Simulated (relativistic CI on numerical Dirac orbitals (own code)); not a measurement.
## Np81+: computed level list

Computed by Dirac-Coulomb-Breit CI, separate exchange-only KLI orbitals for each configuration, model QED (radiative potential, 1s self-energy scaled to tabulated hydrogen-like ionisation energies), unscaled Slater integrals (own radial code, finite nucleus).

Configuration list (outside the closed core [Ne]): 3s2, 3s 3p, 3p2, 3s 3d, 3d2, 3p 3d, 3p 4s, 3d 4s, 3s 4s, 3s 4p, 3s 4d, 3s 4f, 3s 5s, 3s 5p, 4s2, 3s 5d. Levels of other configurations are missing.

```
No.  Configuration  Term  J   E (eV)    %  Landé g  jj configuration (%)
  1            3s2    1S  0      0.0   99                    closed (99)
  2          3s 3p   3P°  0    206.1  100                 3s 3p1/2 (100)
  3          3s 3p   3P°  1    228.6   69    1.314        3s 3p1/2 (100)
  4            3p2    3P  0    488.0   67                   3p1/2^2 (99)
  5          3s 3p   3P°  2   1333.5  100    1.475        3s 3p3/2 (100)
  6          3s 3p   1P°  1   1383.6   69    1.132        3s 3p3/2 (100)
  7            3p2    1D  2   1586.9   47    1.115      3p1/2 3p3/2 (70)
  8            3p2    3P  1   1595.1  100    1.476     3p1/2 3p3/2 (100)
  9          3s 3d    3D  1   1618.6  100    0.482        3s 3d3/2 (100)
 10          3s 3d    3D  2   1644.8   53    1.113         3s 3d3/2 (70)
 11          3p 3d   3F°  2   1838.7   75    0.739     3p1/2 3d3/2 (100)
 12          3s 3d    3D  3   1856.3  100    1.310        3s 3d5/2 (100)
 13          3s 3d    1D  2   1878.8   66    1.039         3s 3d5/2 (98)
 14          3p 3d   3D°  1   1888.8   51    0.808     3p1/2 3d3/2 (100)
 15          3p 3d   3P°  2   2104.0   48    1.267     3p1/2 3d5/2 (100)
 16          3p 3d   3F°  3   2109.2   48    1.090     3p1/2 3d5/2 (100)
 17            3p2    3P  2   2731.1   66    1.305         3p3/2^2 (100)
 18            3p2    1S  0   2757.8   67                  3p3/2^2 (100)
 19          3p 3d   3D°  2   2986.0   52    1.033     3p3/2 3d3/2 (100)
 20          3p 3d   3F°  3   2998.9   51    1.056      3p3/2 3d3/2 (99)
 21          3p 3d   3P°  0   2999.7  100              3p3/2 3d3/2 (100)
 22          3p 3d   3P°  1   2999.8   56    1.067     3p3/2 3d3/2 (100)
 23          3p 3d   3F°  4   3208.3  100    1.228     3p3/2 3d5/2 (100)
 24          3p 3d   3P°  2   3223.6   44    1.204     3p3/2 3d5/2 (100)
 25          3p 3d   3D°  3   3247.1   67    1.202      3p3/2 3d5/2 (99)
 26            3d2    3F  2   3256.7   70    0.763         3d3/2^2 (100)
 27          3p 3d   1P°  1   3264.7   63    1.061     3p3/2 3d5/2 (100)
 28            3d2    3P  0   3293.9   65                  3d3/2^2 (100)
 29            3d2    3F  3   3488.7  100    1.061     3d3/2 3d5/2 (100)
 30            3d2    3P  2   3504.4   50    1.151     3d3/2 3d5/2 (100)
 31            3d2    1G  4   3508.1   76    1.038     3d3/2 3d5/2 (100)
 32            3d2    3P  1   3512.7  100    1.480     3d3/2 3d5/2 (100)
 33            3d2    3F  4   3732.2   76    1.169         3d5/2^2 (100)
 34            3d2    1D  2   3746.8   48    1.186         3d5/2^2 (100)
 35            3d2    1S  0   3783.9   65                   3d5/2^2 (99)
 36          3s 4s    3S  1   5681.6  100    1.977           3s 4s (100)
 37          3s 4s    1S  0   5703.5  100                    3s 4s (100)
 38          3s 4p   3P°  0   5787.9  100                 3s 4p1/2 (100)
 39          3s 4p   3P°  1   5789.7   67    1.310        3s 4p1/2 (100)
 40          3p 4s   3P°  0   5924.4  100                 3p1/2 4s (100)
 41          3p 4s   3P°  1   5925.5   67    1.310        3p1/2 4s (100)
 42          3s 4p   3P°  2   6246.2  100    1.483        3s 4p3/2 (100)
 43          3s 4p   1P°  1   6252.4   67    1.157        3s 4p3/2 (100)
 44          3s 4d    3D  1   6349.6  100    0.491        3s 4d3/2 (100)
 45          3s 4d    3D  2   6350.7   62    1.085        3s 4d3/2 (100)
 46          3s 4d    3D  3   6451.6  100    1.318        3s 4d5/2 (100)
 47          3s 4d    1D  2   6454.1   62    1.055        3s 4d5/2 (100)
 48          3s 4f   3F°  2   6508.9  100    0.658        3s 4f5/2 (100)
 49          3s 4f   3F°  3   6512.8   69    1.042         3s 4f5/2 (98)
 50          3s 4f   3F°  4   6553.1  100    1.236        3s 4f7/2 (100)
 51          3s 4f   1F°  3   6561.4   69    1.017         3s 4f7/2 (98)
 52          3p 4s   3P°  2   7059.2  100    1.479        3p3/2 4s (100)
 53          3p 4s   1P°  1   7065.5   67    1.140        3p3/2 4s (100)
 54          3d 4s    3D  1   7312.7  100    0.474        3d3/2 4s (100)
 55          3d 4s    3D  2   7314.3   61    1.080        3d3/2 4s (100)
 56          3d 4s    3D  3   7553.0  100    1.313        3d5/2 4s (100)
 57          3d 4s    1D  2   7556.3   61    1.043        3d5/2 4s (100)
 58          3s 5s    3S  1   8190.9  100    1.980           3s 5s (100)
 59          3s 5s    1S  0   8198.9  100                    3s 5s (100)
 60          3s 5p   3P°  0   8243.1  100                 3s 5p1/2 (100)
 61          3s 5p   3P°  1   8243.7   67    1.314        3s 5p1/2 (100)
 62          3s 5p   3P°  2   8472.2  100    1.487        3s 5p3/2 (100)
 63          3s 5p   1P°  1   8474.3   67    1.163        3s 5p3/2 (100)
 64          3s 5d    3D  1   8522.5  100    0.497        3s 5d3/2 (100)
 65          3s 5d    3D  2   8523.0   62    1.089        3s 5d3/2 (100)
 66          3s 5d    3D  3   8574.8  100    1.322        3s 5d5/2 (100)
 67          3s 5d    1D  2   8576.1   62    1.061        3s 5d5/2 (100)
 68            4s2    1S  0  11422.5  100                   closed (100)
```

Energies count from the lowest computed level; ° marks odd parity. Filled j subshells are mostly left out of the jj labels.

The mean weight of the leading LS term, summed over parents, in these 68 levels is 78 %, and that of the leading jj configuration (from the same eigenvectors) 99 %, so the LS labels are nominal.

At this charge energies of transitions that change n are usually good to better than 1 %, and those within a shell (Δn = 0) to a few per cent.

LS names give the leading component of a level, which can be under half, so a name can repeat, a term be missing and a line seem to break the LS rules.

The calculation behind this took 1 s of wall time on one thread (processor not recorded).
